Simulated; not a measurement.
Gas-phase electronic energies from the program, PBE0-D4/def2-TZVP geometries. CCSD(T)/CBS is the MP2 limit (def2-TZVPP, def2-QZVPP) plus CCSD(T) − MP2 in def2-TZVPP, frozen cores. Functionals use def2-TZVPP. B3LYP here is the variant with VWN-RPA as its local correlation; programs differ in this. For Se outer-core shells are correlated without core-valence functions, which leaves a few kJ/mol of doubt a bond. Scalar relativity is left out up to krypton. Each species was taken in one conformer, which may not be the lowest. Close contacts that the SMILES don't draw, and that count in the energies: Al···F 2.14 Å in `FC[BH][AlH2]`.

Reaction (redistribution): `C[Se]BCF` + `C[B](F)[AlH2]` → `FC[BH][AlH2]` + `C[Se]B(C)F`

```csv
level,ΔE (kJ/mol),difference from CCSD(T)/CBS
PBE-D4,-13.1,3.0
B3LYP-D4,-13.3,2.8
ωB97X-V,-17.3,-1.2
B2PLYP,-12.3,3.8
PBE,-10.2,5.9
r2SCAN,-23.0,-6.9
PBE0,-10.5,5.6
B3LYP,-8.6,7.5
HF/def2-TZVPP,-6.0,10.1
SCS-MP2/def2-TZVPP,-13.5,2.6
CCSD/def2-TZVPP,-13.3,2.8
HF/def2-QZVPP,-6.5,9.6
MP2/def2-QZVPP,-17.1,-1.0
SCS-MP2/def2-QZVPP,-14.3,1.8
HF/CBS(def2),-6.6,9.5
CCSD/CBS(def2),-14.4,1.7
CCSD(T)/CBS,-16.1,0
```

Largest T1 diagnostic among the species: 0.013.

The D4 term adds −4.6 kJ/mol with B3LYP and −2.4 kJ/mol with PBE0; it sums over pairs of atoms, weighted by their polarisabilities, and B3LYP, whose exchange is more repulsive, gets the larger term. In def2-TZVPP, CCSD(T) changes the Hartree–Fock value by −8.9 kJ/mol (the triples alone add −1.6 kJ/mol) and MP2 changes it by −10.2 kJ/mol.

CCSD(T)/CBS has its own doubt, a few kJ/mol and more with outer-core shells, so smaller differences from it don't rank the levels.

Wall-clock times of runs on species here (9 to 11 atoms): PBE-D4/def2-TZVPP single point (4 runs), 2.4 to 4.6 s each; B3LYP-D4/def2-TZVPP single point (4 runs), 3.8 to 9 s each; PBE0-D4/def2-TZVP relaxation (4 runs), 24 s to 2.2 min each; CCSD(T)/def2-TZVPP single point (4 runs), 45 s to 8.1 min each. They ran on 2 to 4 threads of AMD EPYC 7B13 or Arm Neoverse V1 (where recorded). Some hosts were shared with other jobs. The program was a development build.
